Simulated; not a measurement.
GeH3(NHEt) (C2H9GeN), 13 atoms. Hardware: 2 threads of Intel Xeon Platinum 8259CL on a shared host.

Correlated methods freeze 12 core orbitals; core or outer-core shells of Ge are correlated, in sets that lack core-valence functions.

Q: How many basis functions does each of these runs have, and roughly what does it cost? ωB97M-V/def2-TZVP, charge 0 singlet, energy, from earlier orbitals; CCSD(T)/def2-SVP, charge 0 singlet, energy, from earlier orbitals; CAM-B3LYP-D4/def2-TZVP, charge 0 singlet, energy, from earlier orbitals; PBE0-D4/def2-SVP, charge 0 singlet, energy, from earlier orbitals; MP2/def2-TZVP, charge 0 singlet, energy, from earlier orbitals; PBE-D4/def2-SVP, charge 0 singlet, energy, from earlier orbitals; HF/STO-3G, charge 0 singlet, energy; LC-ωPBE/def2-TZVP, charge 0 singlet, energy, from earlier orbitals; PBE-D4/def2-SVP, charge 0 singlet, relaxation, 14 steps; PBE0-D4/def2-SVP, charge 0 singlet, energy with a search over starts; PBE0-D4/def2-TZVP, charge 0 singlet, energy, from earlier orbitals; PBE-D4/def2-TZVP, charge 0 singlet, energy and forces, from earlier orbitals.

A: Other jobs shared the machine, so times can vary by a factor of up to 3. A dash marks memory too small to be measured apart from the calling script's.

| run | functions | fitting or Cholesky vectors | wall time | peak host memory (GiB) |
| --- | --- | --- | --- | --- |
| HF/STO-3G, charge 0 singlet, energy | 42 | 522 | 0.45 s | – |
| PBE-D4/def2-SVP, charge 0 singlet, energy, from earlier orbitals | 119 | 1361 | 2.3 s | – |
| PBE0-D4/def2-SVP, charge 0 singlet, energy, from earlier orbitals | 119 | 1400 | 3 s | – |
| PBE-D4/def2-TZVP, charge 0 singlet, energy and forces, from earlier orbitals | 195 | 1269 | 3.9 s | – |
| PBE0-D4/def2-TZVP, charge 0 singlet, energy, from earlier orbitals | 195 | 1312 | 4.3 s | – |
| PBE0-D4/def2-SVP, charge 0 singlet, energy with a search over starts | 119 | 1400 | 4.3 s | – |
| CAM-B3LYP-D4/def2-TZVP, charge 0 singlet, energy, from earlier orbitals | 195 | 1300 | 5.5 s | – |
| MP2/def2-TZVP, charge 0 singlet, energy, from earlier orbitals | 195 | 1369 | 6 s | – |
| LC-ωPBE/def2-TZVP, charge 0 singlet, energy, from earlier orbitals | 195 | 1269 | 6 s | – |
| ωB97M-V/def2-TZVP, charge 0 singlet, energy, from earlier orbitals | 195 | 1297 | 15 s | 0.61 |
| CCSD(T)/def2-SVP, charge 0 singlet, energy, from earlier orbitals | 119 | 1219 | 22 s | 0.69 |
| PBE-D4/def2-SVP, charge 0 singlet, relaxation, 14 steps | 119 | 1361 | 31 s | – |
